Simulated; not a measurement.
# A geometry optimisation of CAlFO2 with B3LYP/6-31G*

The starting geometry of this gas-phase singlet was optimised with GFN2-xTB.

```json
{"atom": "C", "x (Å)": "-2.0879", "y (Å)": "0.1739", "z (Å)": "2.2690"}
{"atom": "Al", "x (Å)": "-1.0193", "y (Å)": "-1.3225", "z (Å)": "1.2664"}
{"atom": "F", "x (Å)": "0.5167", "y (Å)": "-1.2418", "z (Å)": "1.8353"}
{"atom": "O", "x (Å)": "-3.1108", "y (Å)": "0.6179", "z (Å)": "2.3472"}
{"atom": "O", "x (Å)": "-2.3043", "y (Å)": "-1.7554", "z (Å)": "0.4638"}
```

Problem. Predict what becomes of its bonds when it is optimised with B3LYP/6-31G*.

Solution. It rearranges to `O=[C]1[O][Al]1[F]`. Distances that change by over a tenth: Al2–O5 (1.58 → 1.79 Å). Contacts that close: C1–O5 (2.65 → 1.36 Å).

The energy falls by 0.67 eV over 20 steps:

```json
{"step": "1", "E − E(last) (eV)": "0.675"}
{"step": "3", "E − E(last) (eV)": "0.471"}
{"step": "5", "E − E(last) (eV)": "0.432"}
{"step": "7", "E − E(last) (eV)": "0.417"}
{"step": "9", "E − E(last) (eV)": "0.401"}
{"step": "12", "E − E(last) (eV)": "0.195"}
{"step": "14", "E − E(last) (eV)": "0.024"}
{"step": "16", "E − E(last) (eV)": "0.002"}
{"step": "18", "E − E(last) (eV)": "0.000"}
{"step": "20", "E − E(last) (eV)": "0.000"}
```

Final geometry (Å):

```yaml
atoms:
  - { symbol: C, position_ang: [-2.4348, -0.1551, 1.8633] }
  - { symbol: Al, position_ang: [-0.6684, -0.9519, 1.7177] }
  - { symbol: F, position_ang: [0.7485, -1.7447, 1.4612] }
  - { symbol: O, position_ang: [-3.3718, 0.5072, 2.1574] }
  - { symbol: O, position_ang: [-2.2791, -1.1834, 0.9821] }
```

Frequencies at the end are all real (lowest 115 cm⁻¹). Run with an electronic-structure code, 46 s on 1 thread of Arm Neoverse V1, on a shared host.
